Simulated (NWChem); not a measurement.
```json
[
 {"": "A", "SMILES": "N[Si@](O)(F)CF", "formula": "CH5F2NOSi", "geometry optimised at": "PBE0/def2-SVP"},
 {"": "B", "SMILES": "C#C[SiH2]CF", "formula": "C3H5FSi", "geometry optimised at": "PBE0/def2-SVP"},
 {"": "C", "SMILES": "F[Si](OC)(F)N", "formula": "CH5F2NOSi", "geometry optimised at": "PBE0/def2-SVP"},
 {"": "D", "SMILES": "O[Si](CN)(F)F", "formula": "CH5F2NOSi", "geometry optimised at": "PBE0/def2-SVP"}
]
```

Problem. Rank by solvation free energy in water, lowest first, as NWChem gives it at PBE0/def2-SVP with SMD on gas-phase geometries. Flexible species stand in one conformer each, which need not be the lowest.

Solution. D (-7.5 kcal/mol), A (-6.7 kcal/mol), C (-3.6 kcal/mol), B (0.5 kcal/mol)
